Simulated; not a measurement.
Consider the substitution at a C–O bond: `C=CC(=O)OCCCC` + H–F → `CCCCF` + `C=CC(=O)O`.

Isolated molecules relaxed with PBE0-D4/def2-TZVP; ΔE leaves out vibrations. CBS: MP2 limit from def2 TZ/QZ plus the TZ coupled-cluster correction, frozen cores. This one scheme is used for every species. DFT in def2-TZVPP. B3LYP here is the variant with VWN-RPA as its local correlation; programs differ in this. One conformer a species, not always the lowest.

(1) Is it downhill or uphill in electronic energy at CCSD(T)/CBS, and by how much? (Estimate.)

(2) What do these levels give: B97M-V, B3LYP-D4, r2SCANh-D4, ωB97M-V, B2PLYP, revPBE, r2SCAN, PBE0, r2SCANh, CAM-B3LYP, MP2/def2-SVP, SCS-MP2/def2-TZVPP? (Estimate.)

Largest T1 diagnostic among the species: 0.015.

## Answers

(1) The program gave: Uphill: ΔE = +0.12 eV.

(2) Computed: B97M-V -0.03, B3LYP-D4 0.02, r2SCANh-D4 0.01, ωB97M-V 0.02, B2PLYP -0.02, revPBE -0.14, r2SCAN -0.03, PBE0 -0.05, r2SCANh -0.03, CAM-B3LYP -0.10, MP2/def2-SVP 0.09, SCS-MP2/def2-TZVPP 0.09 eV.

In def2-TZVPP, CCSD(T) changes the Hartree–Fock value by +0.29 eV (the triples alone add +0.05 eV) and MP2 changes it by +0.36 eV. At CCSD(T), def2-SVP lies −0.08 eV from the extrapolated value and def2-TZVPP −0.01 eV. From BLYP to BHLYP (50 % exact exchange), in def2-TZVPP and without D4, ΔE moves by +0.06 eV.

Wall-clock times of runs on species here (2 to 21 atoms): PBE0-D4/def2-TZVPP single point (4 runs), 0.15 to 4.8 s each on 2 to 5 threads, plus one NVIDIA H100 GPU for one of the runs; PBE0-D4/def2-TZVP vibrational analysis (3 runs), 1.2 s to 3.5 min each on 2 to 4 threads. They ran on various AMD EPYC and Arm Neoverse processors (where recorded). Some hosts and some GPUs were shared, so the times are rough. The program was a development build.
